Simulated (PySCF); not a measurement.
# Run record: C4H8O10W2

The script drives PySCF SCF with an in-house response code with single-precision fitted integrals, so total energies wander by about 1e-6 Eh between cycles (the fitting error itself is about 1e-3 Eh and cancels in differences); atoms count from 0. Kgrid is the grid level of the response kernel; vcut the energy (Eh) above which virtual orbitals leave the response; delta the states run by ΔSCF (the anion only where the lumo is low enough to bind); pop asks for populations, which are stored and not printed; grid is the SCF grid level (2 if not given).

Spin-orbit coupling is left out, which matters for the heavier atoms here.

Job and coordinates (Å):

```
{"job": {"kind": "uv", "basis": "def2-SVP", "grid": 1, "kgrid": 0, "vcut": null, "nstates": 5, "ntriplets": 0, "tda": true, "delta": [], "pop": false, "xc": "PBE0", "pol": false}, "charge": 0, "multiplicity": 1}
W     -0.416100     0.212300     1.271400
W     -0.166700    -0.294000    -1.116300
O      1.576700    -0.183100     1.476500
O      1.880500    -0.681600    -0.682700
C      2.244900    -0.567800     0.493500
H      3.353300    -0.816400     0.610000
O     -0.095500     2.157200     0.752200
O      0.295600     1.715600    -1.413000
C      0.210300     2.490600    -0.410700
H      0.348200     3.584900    -0.649600
O     -2.468600     0.515000     0.751200
O     -2.257700    -0.082500    -1.413500
C     -2.862700     0.394200    -0.393300
H     -3.993600     0.513700    -0.637000
O     -0.746800    -1.934300     1.427000
O     -0.437600    -2.213600    -0.750400
C     -0.658700    -2.646900     0.391300
H     -0.971700    -3.726800     0.502300
O     -1.381100     0.799700     3.652700
H     -2.131500     1.048900     3.130500
H     -1.409600    -0.119600     3.945400
O      0.629600    -0.725800    -3.495800
H      1.269300    -0.010300    -3.320500
H      1.016000    -1.544400    -3.234600
```

Command:

```bash
OMP_NUM_THREADS=1 python large_run.py task.json out
```

What does the program print?


```
start: PBE on a coarse grid of 101945 points
cycle   1  E = -1041.2112475213  dE = -2.131e+01  |g| = 2.378e+00  |ddm| = 1.137e+01
cycle   2  E = -1031.1512400428  dE =  1.006e+01  |g| = 6.383e+00  |ddm| = 8.360e+01
cycle   3  E = -1040.6275604121  dE = -9.476e+00  |g| = 2.805e+00  |ddm| = 8.078e+01
cycle   4  E = -1042.3906859533  dE = -1.763e+00  |g| = 2.030e-01  |ddm| = 2.833e+00
cycle   5  E = -1042.3409386557  dE =  4.975e-02  |g| = 5.497e-01  |ddm| = 6.986e-01
cycle   6  E = -1042.2565544023  dE =  8.438e-02  |g| = 8.343e-01  |ddm| = 9.564e-01
cycle   7  E = -1042.4008682804  dE = -1.443e-01  |g| = 9.887e-02  |ddm| = 6.570e-01
cycle   8  E = -1042.4024853864  dE = -1.617e-03  |g| = 4.461e-02  |ddm| = 1.080e-01
cycle   9  E = -1042.4028450401  dE = -3.597e-04  |g| = 1.376e-02  |ddm| = 4.567e-02
cycle  10  E = -1042.4028781335  dE = -3.309e-05  |g| = 4.261e-03  |ddm| = 1.313e-02
final grid: 101945 points
cycle  11  E = -1042.2257878805  dE = -1.224e-02  |g| = 1.070e-01  |ddm| = 9.796e-01
cycle  12  E = -1042.2161149739  dE =  9.673e-03  |g| = 2.445e-01  |ddm| = 2.882e-01
cycle  13  E = -1042.2039102191  dE =  1.220e-02  |g| = 3.445e-01  |ddm| = 3.878e-01
cycle  14  E = -1042.2281717931  dE = -2.426e-02  |g| = 1.980e-02  |ddm| = 2.540e-01
cycle  15  E = -1042.2282506287  dE = -7.884e-05  |g| = 6.382e-03  |ddm| = 2.283e-02
cycle  16  E = -1042.2282584801  dE = -7.851e-06  |g| = 1.670e-03  |ddm| = 7.739e-03
cycle  17  E = -1042.2282614630  dE = -2.983e-06  |g| = 1.072e-03  |ddm| = 5.310e-03
cycle  18  E = -1042.2282612218  dE =  2.412e-07  |g| = 4.981e-04  |ddm| = 2.125e-03
cycle  19  E = -1042.2282624403  dE = -1.219e-06  |g| = 2.225e-04  |ddm| = 2.369e-03
cycle  20  E = -1042.2282637170  dE = -1.277e-06  |g| = 1.142e-04  |ddm| = 1.217e-03
cycle  21  E = -1042.2282625407  dE =  1.176e-06  |g| = 5.844e-05  |ddm| = 4.856e-04
converged SCF energy = -1042.2282625407

Singlet excitations
state   eV       nm        f      main configurations
  1   1.9440    637.8   0.00022   H-1->L 0.43, H->L+1 0.43
  2   1.9816    625.7   0.00015   H->L+2 0.41, H-2->L 0.35, H-1->L 0.13
  3   2.1583    574.5   0.00175   H->L 0.62, H-1->L+1 0.10
  4   2.1943    565.0   0.00021   H-1->L 0.20, H-1->L+2 0.17, H-2->L+1 0.15
  5   2.2480    551.5   0.00034   H->L+1 0.31, H-2->L 0.29, H-1->L 0.13
```

Roughly how long does this take on 1 thread of Intel Xeon Platinum 8259CL @ 2.50GHz (shared host), and how large is the basis?

About 84 s of wall time, peak memory 0.65 GiB; 300 basis functions and 1228 fitting functions.
